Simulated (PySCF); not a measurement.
PySCF input file for F4S, SMILES FS(F)(F)F (connectivity only; charge and spin as stated), charge +1, multiplicity 2, r2SCAN/def2-TZVP. The structure is a stationary point at PBE0-D3(BJ)/def2-SVP. The spin state was assumed, not searched.

```python
import numpy as np
from pyscf import gto, scf, dft, lo
from pyscf.data import radii
from pyscf.prop.polarizability import uks as pol

mol = gto.M(
    atom='''
    F    -0.00000000    1.56513840   -0.49349914
    S    -0.00000000    0.00000000   -0.24024200
    F    -1.19449320    0.00000001    0.70704759
    F    -0.00000001   -1.56513841   -0.49349914
    F     1.19449321   -0.00000000    0.70704757
    ''',
    basis='def2-TZVP',
    charge=1,
    spin=1,
    max_memory=1600,
    verbose=4,
)
mf = dft.UKS(mol, xc='r2scan').density_fit(auxbasis='def2-universal-jkfit')
mf.grids.level = 4
mf.conv_tol = 1e-10
mf.max_cycle = 100
mf.kernel()
fine, coarse = mf.grids, dft.Grids(mol).set(level=1).build(with_non0tab=True)
for _ in range(3):  # follow internal instabilities
    mf.grids = coarse
    mo, _, stable, _ = mf.stability(return_status=True, nroots=4)
    mf.grids = fine
    if stable:
        break
    mf.kernel(mf.make_rdm1(mo, mf.mo_occ))
mf.analyze()

# [left out here: the lines that compute and print the populations, bond orders and multipoles]
```

Log of the run:

```
PySCF version 2.14.0

[INPUT] verbose = 4
[INPUT] num. atoms = 5
[INPUT] num. electrons = 51
[INPUT] charge = 1
[INPUT] spin (= nelec alpha-beta = 2S) = 1
[INPUT] symmetry False subgroup None
[INPUT] Mole.unit = angstrom
[INPUT] Symbol           X                Y                Z      unit          X                Y                Z       unit  Magmom
[INPUT]  1 F      0.000000000000   1.565138400000  -0.493499140000 AA    0.000000000000   2.957682923040  -0.932578217308 Bohr   0.0
[INPUT]  2 S      0.000000000000   0.000000000000  -0.240242000000 AA    0.000000000000   0.000000000000  -0.453991583618 Bohr   0.0
[INPUT]  3 F     -1.194493200000   0.000000010000   0.707047590000 AA   -2.257265005655   0.000000018897   1.336126302134 Bohr   0.0
[INPUT]  4 F     -0.000000010000  -1.565138410000  -0.493499140000 AA   -0.000000018897  -2.957682941937  -0.932578217308 Bohr   0.0
[INPUT]  5 F      1.194493210000   0.000000000000   0.707047570000 AA    2.257265024553   0.000000000000   1.336126264339 Bohr   0.0

nuclear repulsion = 302.076102343352
number of shells = 57
number of NR pGTOs = 247
number of NR cGTOs = 161
basis = def2-TZVP
ecp = {}


[settings echo left out]
init E= -798.562557172961
  alpha nocc = 26  HOMO = -0.261516699373978  LUMO = -0.0493368171128665
  beta  nocc = 25  HOMO = -0.462161501977891  LUMO = -0.261516699373971

WARN: HOMO -0.261516699373978 >= LUMO -0.261516699373971

cycle= 1 E= -796.9053145612  delta_E= 1.66  |g|= 0.76  |ddm|= 1.88
  alpha nocc = 26  HOMO = -0.613567876879745  LUMO = -0.447256759685445
  beta  nocc = 25  HOMO = -0.650181604340494  LUMO = -0.556713930192991
  HOMO = -0.61356787688  LUMO = -0.556713930193  gap/eV = 1.54707
cycle= 2 E= -796.135339766262  delta_E= 0.77  |g|= 1.76  |ddm|= 1.58
  alpha nocc = 26  HOMO = -0.616279171076393  LUMO = -0.356481811877507
  beta  nocc = 25  HOMO = -0.707603684025151  LUMO = -0.536205312345281
  HOMO = -0.616279171076  LUMO = -0.536205312345  gap/eV = 2.17892
[...]
spin_pop of  2 F 4dxy     -0.00001
spin_pop of  2 F 4dyz     -0.00001
spin_pop of  2 F 4dz^2    -0.00001
spin_pop of  2 F 4dxz     -0.00000
spin_pop of  2 F 4dx2-y2    0.00002
spin_pop of  2 F 4f-3     -0.00000
spin_pop of  2 F 4f-2      0.00000
spin_pop of  2 F 4f-1      0.00000
spin_pop of  2 F 4f+0      0.00000
spin_pop of  2 F 4f+1      0.00000
spin_pop of  2 F 4f+2     -0.00000
spin_pop of  2 F 4f+3      0.00000
spin_pop of  3 F 1s       -0.00000
spin_pop of  3 F 2s        0.00545
spin_pop of  3 F 3s        0.00086
spin_pop of  3 F 4s        0.00001
spin_pop of  3 F 5s        0.00005
spin_pop of  3 F 2px      -0.00344
spin_pop of  3 F 2py       0.19314
spin_pop of  3 F 2pz       0.03460
spin_pop of  3 F 3px       0.00019
spin_pop of  3 F 3py       0.00061
spin_pop of  3 F 3pz       0.00041
spin_pop of  3 F 4px      -0.00002
spin_pop of  3 F 4py       0.00050
spin_pop of  3 F 4pz      -0.00003
spin_pop of  3 F 3dxy      0.00002
spin_pop of  3 F 3dyz      0.00008
spin_pop of  3 F 3dz^2     0.00007
spin_pop of  3 F 3dxz     -0.00001
spin_pop of  3 F 3dx2-y2    0.00022
spin_pop of  3 F 4dxy     -0.00003
spin_pop of  3 F 4dyz     -0.00001
spin_pop of  3 F 4dz^2     0.00001
spin_pop of  3 F 4dxz      0.00000
spin_pop of  3 F 4dx2-y2    0.00000
spin_pop of  3 F 4f-3      0.00005
spin_pop of  3 F 4f-2     -0.00000
spin_pop of  3 F 4f-1      0.00002
spin_pop of  3 F 4f+0      0.00001
spin_pop of  3 F 4f+1      0.00000
spin_pop of  3 F 4f+2      0.00002
spin_pop of  3 F 4f+3      0.00003
spin_pop of  4 F 1s       -0.00000
spin_pop of  4 F 2s        0.00104
spin_pop of  4 F 3s        0.00074
spin_pop of  4 F 4s        0.00004
spin_pop of  4 F 5s        0.00000
spin_pop of  4 F 2px      -0.00130
spin_pop of  4 F 2py      -0.00154
spin_pop of  4 F 2pz       0.02583
spin_pop of  4 F 3px       0.00030
spin_pop of  4 F 3py      -0.00018
spin_pop of  4 F 3pz       0.00053
spin_pop of  4 F 4px       0.00004
spin_pop of  4 F 4py      -0.00000
spin_pop of  4 F 4pz      -0.00005
spin_pop of  4 F 3dxy     -0.00001
spin_pop of  4 F 3dyz      0.00000
spin_pop of  4 F 3dz^2    -0.00003
spin_pop of  4 F 3dxz     -0.00002
spin_pop of  4 F 3dx2-y2    0.00002
spin_pop of  4 F 4dxy     -0.00001
spin_pop of  4 F 4dyz     -0.00001
spin_pop of  4 F 4dz^2    -0.00001
spin_pop of  4 F 4dxz     -0.00000
spin_pop of  4 F 4dx2-y2    0.00002
spin_pop of  4 F 4f-3     -0.00000
spin_pop of  4 F 4f-2      0.00000
spin_pop of  4 F 4f-1      0.00000
spin_pop of  4 F 4f+0      0.00000
spin_pop of  4 F 4f+1      0.00000
spin_pop of  4 F 4f+2     -0.00000
spin_pop of  4 F 4f+3      0.00000
 ** Mulliken Spin Density (per atom)  **
spin density of  0 F =      0.23281
spin density of  1 S =      0.48356
spin density of  2 F =      0.02541
spin density of  3 F =      0.23281
spin density of  4 F =      0.02541
 ** Mulliken pop alpha/beta on meta-lowdin orthogonal AOs **
 ** Mulliken pop       alpha | beta **
pop of  0 F 1s        0.99998 | 0.99998
pop of  0 F 2s        0.95677 | 0.95131
pop of  0 F 3s        0.00311 | 0.00224
pop of  0 F 4s        0.00040 | 0.00040
pop of  0 F 5s        0.00008 | 0.00003
pop of  0 F 2px       0.94826 | 0.95170
pop of  0 F 2py       0.86106 | 0.66792
pop of  0 F 2pz       0.95943 | 0.92483
pop of  0 F 3px       0.00126 | 0.00107
pop of  0 F 3py       0.00155 | 0.00094
pop of  0 F 3pz       0.00139 | 0.00098
pop of  0 F 4px       0.00018 | 0.00020
pop of  0 F 4py       0.00155 | 0.00105
pop of  0 F 4pz       0.00019 | 0.00022
pop of  0 F 3dxy      0.00168 | 0.00166
pop of  0 F 3dyz      0.00187 | 0.00179
pop of  0 F 3dz^2     0.00093 | 0.00086
pop of  0 F 3dxz      0.00006 | 0.00007
pop of  0 F 3dx2-y2    0.00265 | 0.00243
pop of  0 F 4dxy      0.00031 | 0.00034
pop of  0 F 4dyz      0.00034 | 0.00035
pop of  0 F 4dz^2     0.00018 | 0.00017
pop of  0 F 4dxz      0.00001 | 0.00001
pop of  0 F 4dx2-y2    0.00048 | 0.00048
pop of  0 F 4f-3      0.00012 | 0.00007
pop of  0 F 4f-2      0.00001 | 0.00001
pop of  0 F 4f-1      0.00007 | 0.00005
pop of  0 F 4f+0      0.00003 | 0.00003
pop of  0 F 4f+1      0.00000 | 0.00000
pop of  0 F 4f+2      0.00006 | 0.00005
pop of  0 F 4f+3      0.00008 | 0.00006
pop of  1 S 1s        0.99999 | 0.99999
pop of  1 S 2s        0.99991 | 0.99987
pop of  1 S 3s        0.79355 | 0.56307
pop of  1 S 4s        0.00962 | 0.00742
pop of  1 S 5s        0.00014 | 0.00013
pop of  1 S 2px       0.99994 | 0.99994
pop of  1 S 2py       0.99995 | 0.99995
pop of  1 S 2pz       0.99995 | 0.99995
pop of  1 S 3px       0.33471 | 0.31982
pop of  1 S 3py       0.34285 | 0.36660
pop of  1 S 3pz       0.58529 | 0.34159
pop of  1 S 4px       0.01173 | 0.01115
pop of  1 S 4py       0.01149 | 0.01265
pop of  1 S 4pz       0.01385 | 0.00973
pop of  1 S 5px       0.00296 | 0.00293
pop of  1 S 5py       0.00174 | 0.00157
pop of  1 S 5pz       0.00184 | 0.00172
pop of  1 S 6px       0.00021 | 0.00018
pop of  1 S 6py       0.00011 | 0.00011
pop of  1 S 6pz       0.00034 | 0.00019
pop of  1 S 3dxy      0.01858 | 0.01953
pop of  1 S 3dyz      0.01681 | 0.01901
pop of  1 S 3dz^2     0.02374 | 0.01451
pop of  1 S 3dxz      0.01108 | 0.01086
pop of  1 S 3dx2-y2    0.01802 | 0.01478
pop of  1 S 4dxy      0.00140 | 0.00138
pop of  1 S 4dyz      0.00145 | 0.00124
pop of  1 S 4dz^2     0.00230 | 0.00137
pop of  1 S 4dxz      0.00274 | 0.00279
pop of  1 S 4dx2-y2    0.00735 | 0.00584
pop of  1 S 4f-3      0.00093 | 0.00095
pop of  1 S 4f-2      0.00092 | 0.00094
pop of  1 S 4f-1      0.00062 | 0.00069
pop of  1 S 4f+0      0.00055 | 0.00087
pop of  1 S 4f+1      0.00059 | 0.00084
pop of  1 S 4f+2      0.00185 | 0.00119
pop of  1 S 4f+3      0.00119 | 0.00135
pop of  2 F 1s        0.99998 | 0.99998
pop of  2 F 2s        0.94431 | 0.94327
pop of  2 F 3s        0.00265 | 0.00191
pop of  2 F 4s        0.00046 | 0.00042
pop of  2 F 5s        0.00004 | 0.00004
pop of  2 F 2px       0.83901 | 0.84031
pop of  2 F 2py       0.96122 | 0.96276
pop of  2 F 2pz       0.87979 | 0.85396
pop of  2 F 3px       0.00170 | 0.00140
pop of  2 F 3py       0.00162 | 0.00180
pop of  2 F 3pz       0.00173 | 0.00120
pop of  2 F 4px       0.00092 | 0.00088
pop of  2 F 4py       0.00024 | 0.00025
pop of  2 F 4pz       0.00063 | 0.00068
pop of  2 F 3dxy      0.00143 | 0.00144
pop of  2 F 3dyz      0.00088 | 0.00088
pop of  2 F 3dz^2     0.00166 | 0.00170
pop of  2 F 3dxz      0.00337 | 0.00339
pop of  2 F 3dx2-y2    0.00197 | 0.00195
pop of  2 F 4dxy      0.00026 | 0.00028
pop of  2 F 4dyz      0.00017 | 0.00017
pop of  2 F 4dz^2     0.00029 | 0.00030
pop of  2 F 4dxz      0.00058 | 0.00058
pop of  2 F 4dx2-y2    0.00036 | 0.00034
pop of  2 F 4f-3      0.00004 | 0.00004
pop of  2 F 4f-2      0.00007 | 0.00007
pop of  2 F 4f-1      0.00001 | 0.00001
pop of  2 F 4f+0      0.00005 | 0.00004
pop of  2 F 4f+1      0.00012 | 0.00011
pop of  2 F 4f+2      0.00012 | 0.00012
pop of  2 F 4f+3      0.00006 | 0.00006
pop of  3 F 1s        0.99998 | 0.99998
pop of  3 F 2s        0.95677 | 0.95131
pop of  3 F 3s        0.00311 | 0.00224
pop of  3 F 4s        0.00040 | 0.00040
pop of  3 F 5s        0.00008 | 0.00003
pop of  3 F 2px       0.94826 | 0.95170
pop of  3 F 2py       0.86106 | 0.66792
pop of  3 F 2pz       0.95943 | 0.92483
pop of  3 F 3px       0.00126 | 0.00107
pop of  3 F 3py       0.00155 | 0.00094
pop of  3 F 3pz       0.00139 | 0.00098
pop of  3 F 4px       0.00018 | 0.00020
pop of  3 F 4py       0.00155 | 0.00105
pop of  3 F 4pz       0.00019 | 0.00022
pop of  3 F 3dxy      0.00168 | 0.00166
pop of  3 F 3dyz      0.00187 | 0.00179
pop of  3 F 3dz^2     0.00093 | 0.00086
pop of  3 F 3dxz      0.00006 | 0.00007
pop of  3 F 3dx2-y2    0.00265 | 0.00243
pop of  3 F 4dxy      0.00031 | 0.00034
pop of  3 F 4dyz      0.00034 | 0.00035
pop of  3 F 4dz^2     0.00018 | 0.00017
pop of  3 F 4dxz      0.00001 | 0.00001
pop of  3 F 4dx2-y2    0.00048 | 0.00048
pop of  3 F 4f-3      0.00012 | 0.00007
pop of  3 F 4f-2      0.00001 | 0.00001
pop of  3 F 4f-1      0.00007 | 0.00005
pop of  3 F 4f+0      0.00003 | 0.00003
pop of  3 F 4f+1      0.00000 | 0.00000
pop of  3 F 4f+2      0.00006 | 0.00005
pop of  3 F 4f+3      0.00008 | 0.00006
pop of  4 F 1s        0.99998 | 0.99998
pop of  4 F 2s        0.94431 | 0.94327
pop of  4 F 3s        0.00265 | 0.00191
pop of  4 F 4s        0.00046 | 0.00042
pop of  4 F 5s        0.00004 | 0.00004
pop of  4 F 2px       0.83901 | 0.84031
pop of  4 F 2py       0.96122 | 0.96276
pop of  4 F 2pz       0.87979 | 0.85396
pop of  4 F 3px       0.00170 | 0.00140
pop of  4 F 3py       0.00162 | 0.00180
pop of  4 F 3pz       0.00173 | 0.00120
pop of  4 F 4px       0.00092 | 0.00088
pop of  4 F 4py       0.00024 | 0.00025
pop of  4 F 4pz       0.00063 | 0.00068
pop of  4 F 3dxy      0.00143 | 0.00144
pop of  4 F 3dyz      0.00088 | 0.00088
pop of  4 F 3dz^2     0.00166 | 0.00170
pop of  4 F 3dxz      0.00337 | 0.00339
pop of  4 F 3dx2-y2    0.00197 | 0.00195
pop of  4 F 4dxy      0.00026 | 0.00028
pop of  4 F 4dyz      0.00017 | 0.00017
pop of  4 F 4dz^2     0.00029 | 0.00030
pop of  4 F 4dxz      0.00058 | 0.00058
pop of  4 F 4dx2-y2    0.00036 | 0.00034
pop of  4 F 4f-3      0.00004 | 0.00004
pop of  4 F 4f-2      0.00007 | 0.00007
pop of  4 F 4f-1      0.00001 | 0.00001
pop of  4 F 4f+0      0.00005 | 0.00004
pop of  4 F 4f+1      0.00012 | 0.00011
pop of  4 F 4f+2      0.00012 | 0.00012
pop of  4 F 4f+3      0.00006 | 0.00006
In total            26.00000 | 25.00000
 [note: PySCF takes these on meta-Lowdin orbitals]
 ** Mulliken atomic charges   ( Nelec_alpha | Nelec_beta ) **
charge of  0F =     -0.25541  (     4.74411      4.51130 )
charge of  1S =      2.04301  (     7.22028      6.73671 )
charge of  2F =     -0.26609  (     4.64575      4.62034 )
charge of  3F =     -0.25541  (     4.74411      4.51130 )
charge of  4F =     -0.26609  (     4.64575      4.62034 )

WARN: System has nonzero charge 1; the dipole moment is origin-dependent.
Location of origin: [0. 0. 0.]

Dipole moment(X, Y, Z, Debye): -0.00000,  0.00001, -0.73959
Mulliken charges [-0.0254  1.0712 -0.0101 -0.0254 -0.0101] spin [0.234  0.4845 0.0237 0.234  0.0237]
lowdin charges [0.0415 0.7125 0.1023 0.0415 0.1023] spin [0.2318 0.4795 0.0284 0.2318 0.0284]
meta_lowdin charges [-0.2554  2.043  -0.2661 -0.2554 -0.2661] spin [0.2328 0.4836 0.0254 0.2328 0.0254]
bond order F1-S2: Mayer 1.176, Wiberg (Lowdin) 1.695
bond order F1-F3: Mayer 0.040, Wiberg (Lowdin) 0.104
bond order S2-F3: Mayer 1.265, Wiberg (Lowdin) 1.746
bond order S2-F4: Mayer 1.176, Wiberg (Lowdin) 1.695
bond order F3-F4: Mayer 0.040, Wiberg (Lowdin) 0.104
bond order F1-F5: Mayer 0.040, Wiberg (Lowdin) 0.104
bond order S2-F5: Mayer 1.265, Wiberg (Lowdin) 1.746
bond order F4-F5: Mayer 0.040, Wiberg (Lowdin) 0.104
dipole / D [-0.      0.     -0.7396] traceless quadrupole (Buckingham) / D A [[ 0.402  -0.     -0.    ]
 [-0.     -0.2885 -0.    ]
 [-0.     -0.     -0.1135]]
ESP charges [0.0131 0.8748 0.0495 0.0131 0.0495]
Isotropic polarizability 22.7225663818
Polarizability anisotropy 9.98939989307
```

Self-consistency was reached.
